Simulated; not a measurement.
Other settings, tried on trans-Cu(OH)2(SMe2)2 (C4H14CuO2S2).

```yaml
crystal:
  periodic: [false, false, false]
  atoms:
    - {symbol: Cu, position_ang: [-0.004176, -0.000858, -0.107957]}
    - {symbol: O, position_ang: [1.853863, -0.120937, -0.253070]}
    - {symbol: H, position_ang: [2.271298, 0.758683, -0.227584]}
    - {symbol: S, position_ang: [-0.016448, 2.492228, 0.075661]}
    - {symbol: C, position_ang: [-1.204949, 2.521917, 1.455549]}
    - {symbol: C, position_ang: [-1.169757, 2.705463, -1.317739]}
    - {symbol: H, position_ang: [-1.910380, 1.681099, 1.271433]}
    - {symbol: H, position_ang: [-1.707710, 3.507919, 1.503038]}
    - {symbol: H, position_ang: [-0.626445, 2.356689, 2.384257]}
    - {symbol: H, position_ang: [-1.891992, 1.861588, -1.265858]}
    - {symbol: H, position_ang: [-1.662588, 3.695517, -1.254310]}
    - {symbol: H, position_ang: [-0.568476, 2.650029, -2.244916]}
    - {symbol: O, position_ang: [-1.867920, 0.118313, -0.113585]}
    - {symbol: H, position_ang: [-2.281861, -0.760631, -0.044601]}
    - {symbol: S, position_ang: [0.023478, -2.490985, 0.110146]}
    - {symbol: C, position_ang: [1.311934, -2.500630, 1.397554]}
    - {symbol: C, position_ang: [1.069430, -2.725478, -1.362253]}
    - {symbol: H, position_ang: [2.001170, -1.663089, 1.148584]}
    - {symbol: H, position_ang: [1.817325, -3.486118, 1.422099]}
    - {symbol: H, position_ang: [0.804441, -2.321088, 2.364351]}
    - {symbol: H, position_ang: [1.792817, -1.881127, -1.377283]}
    - {symbol: H, position_ang: [1.566526, -3.714577, -1.320992]}
    - {symbol: H, position_ang: [0.400420, -2.683936, -2.242565]}
basis:
  gaussian: {orbitals: 6-31G}
magnetization: {spin_polarized: true, initial_magnetization: 1}
hamiltonian: {xc: {name: B97M-V}}
```

```sh
$ dft run in.yaml --threads 2 --pin off --events-out ev --progress --plain --max-ram 32768MiB --backend cuda --devices 0, --max-vram 18GiB
```

Output, abridged:

```
Functional definition: B97M-V
2209 factors; their error is unknown
mean field evaluation 1: about -74736.0550 eV, gradient 6.7e1 eV
mean field evaluation 2: about -74616.6045 eV, gradient 1.5e2 eV
mean field evaluation 4: about -74753.1944 eV, gradient 2.6e1 eV
mean field evaluation 8: about -74755.0794 eV, gradient 2.7e-1 eV
mean field evaluation 16: about -74754.9543 eV, gradient 4.8e-3 eV
mean field evaluation 32: about -74754.8952 eV, gradient 3.6e0 eV
mean field -74754.95425640 eV, -2747.1938981949 hartree, gradient 6.1e-5 eV, S^2 0.753041; 3 other end points of the search recorded, 0 dependent functions left out
reference -74754.95433773 eV, -2747.1939011837 hartree; 58, 57 occupied and 79, 80 virtual orbitals, 2209 factors
Total energy: -74754.95433773 eV, -2747.1939011837 hartree
```

Hardware: 2 threads of AMD EPYC 7R13 on a shared host and a share (18 GiB) of an NVIDIA H100 80GB HBM3. Wall time 9 s, peak host memory 1.2 GiB.

The 6-31G sets use Cartesian d functions.
